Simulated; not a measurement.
The numbers below are computed, except where a source is named.
Task: Species: the berkelium ion Bk41+. Configuration: [Kr] 4d10 4f10. Code: a radial shooting solver on a logarithmic mesh with Libxc functionals. Model: scalar-relativistic Kohn-Sham, exchange-only LDA, spin-polarised, spherical densities, point nucleus; open shells are filled with parallel spins first (spin-orbit coupling, left out, can overturn this in heavy ions). Some entries of the table are withheld. Estimate them.

| orbital | occ. | eigenvalue (Ry) | <r^2> (bohr^2) |
|---|---|---|---|
| 1s down | 1 | -9838.266 | 0.0002240 |
| 1s up | 1 | -9838.265 | 0.0002240 |
| 2s up | 1 | -1970.678 | 0.003323 |
| 2s down | 1 | -1970.650 | 0.003323 |
| 2p up | 3 | -1624.436 | 0.003068 |
| 2p down | 3 | -1624.409 | 0.003067 |
| 3s up | 1 | -589.3190 | 0.02122 |
| 3s down | 1 | -588.8588 | 0.02120 |
| 3p up | 3 | -494.3060 | 0.02324 |
| 3p down | 3 | -493.8130 | 0.02321 |
| 3d up | 5 | -419.4910 | 0.01938 |
| 3d down | 5 | -419.0968 | 0.01935 |
| 4s up | 1 | (1) | (2) |
| 4s down | 1 | (3) | (4) |
| 4p up | 3 | (5) | 0.1076 |
| 4p down | 3 | (6) | 0.1078 |
| 4d up | 5 | -170.3116 | 0.1123 |
| 4d down | 5 | -169.7127 | 0.1126 |
| 4f up | 7 | -141.6909 | 0.09961 |
| 4f down | 3 | -141.0013 | 0.1000 |

Result: 
(1) 4s up eigenvalue (Ry): -231.4226
(2) 4s up <r^2> (bohr^2): 0.09266
(3) 4s down eigenvalue (Ry): -230.7659
(4) 4s down <r^2> (bohr^2): 0.09278
(5) 4p up eigenvalue (Ry): -199.3240
(6) 4p down eigenvalue (Ry): -198.7161

Run time: the run behind this took 0.21 s of wall time on one thread (processor not recorded).
